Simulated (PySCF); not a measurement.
## Two structures, one formula

The two ends of one reaction step of CH₇FOSi, singlet (PBE0-D4/def2-TZVP).

A:

```tsv
atom	x (Å)	y (Å)	z (Å)
Si1	-0.8563	1.3530	-0.9862
F2	-1.5288	-0.0840	-1.2662
H3	0.6163	1.2242	-1.0529
H4	-1.3242	2.2369	-2.0845
H5	-1.3226	1.8750	0.3146
H6	-0.6751	-1.1743	0.5456
O7	-0.0574	-0.6513	1.0634
C8	1.2345	-1.1959	0.9097
H9	1.2922	-2.2259	1.2787
H10	1.5720	-1.1755	-0.1333
H11	1.9147	-0.5828	1.5011
```

B:

```
atom    x (Å)    y (Å)    z (Å)
 Si1   0.2773   1.4767  -0.1480
  F2  -2.4004  -1.1463  -0.9961
  H3   1.4732   1.5320  -1.0287
  H4  -0.8506   2.2385  -0.7229
  H5   0.6469   1.9850   1.1988
  H6  -1.6419  -0.7014  -0.6558
  O7  -0.2562  -0.0902  -0.0224
  C8   0.5709  -1.1220   0.4947
  H9  -0.0146  -2.0409   0.5176
 H10   1.4476  -1.2734  -0.1421
 H11   0.8990  -0.8842   1.5109
```

Computed with PySCF 2.14 with density fitting (its default auxiliary sets; JK sets also for MP2 and CCSD(T)) (basis: def2-TZVPP); correlated methods freeze the cores. B3LYP uses VWN-RPA correlation.

Q: Which structure is lower at CCSD(T), and by how much? (Judge from chemistry; the value comes from the calculation.)

A: Computed: A, by 0.190 eV (electronic energy, against the other). By their contacts, A is a complex of SiH₃F ([F][SiH3]) + CH₄O ([CH3][OH]) and B is a complex of CH₆OSi ([CH3][O][SiH3]) + HF.

All methods give the same order:

```json
{"method": "SPW92", "E(B) − E(A) (eV)": "0.080"}
{"method": "PBE-D4", "E(B) − E(A) (eV)": "0.179"}
{"method": "r2SCAN-D4", "E(B) − E(A) (eV)": "0.228"}
{"method": "PBE0-D4", "E(B) − E(A) (eV)": "0.179"}
{"method": "B3LYP-D4", "E(B) − E(A) (eV)": "0.196"}
{"method": "BHLYP-D4", "E(B) − E(A) (eV)": "0.215"}
{"method": "wB97M-V", "E(B) − E(A) (eV)": "0.236"}
{"method": "HF", "E(B) − E(A) (eV)": "0.305"}
{"method": "MP2", "E(B) − E(A) (eV)": "0.158"}
{"method": "CCSD", "E(B) − E(A) (eV)": "0.209"}
{"method": "CCSD(T)", "E(B) − E(A) (eV)": "0.190"}
```

The T1 diagnostic stays at or below 0.011.

Labels in which every atom is bracketed show which atoms are joined, not bond orders.

For scale, one of the runs: CCSD(T)/def2-TZVPP, 233 basis functions, launched by `OMP_NUM_THREADS=4 python run.py`. Time: 16 min of wall clock on 4 CPU threads of an Arm Neoverse V1; the host was shared. Peak host memory: 4.5 GiB.
